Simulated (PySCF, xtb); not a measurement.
(E)-2-bromo-1-fluoroprop-1-ene (C3H4BrF), SMILES C/C(Br)=C\F.

xtb with GFN2-xTB at its own geometry gives an orbital gap of 4.45 eV and a dipole moment of 1.59 D.

Coordinates come from a PBE0-D3(BJ)/def2-SVP optimisation.

**Question.** What does r2SCAN/def2-TZVP in PySCF give? (Estimate from the structure and the level; the computed values follow.)

**Answer.** gap 5.31 eV (levels -6.08 and -0.78 eV), dipole 0.58 D.
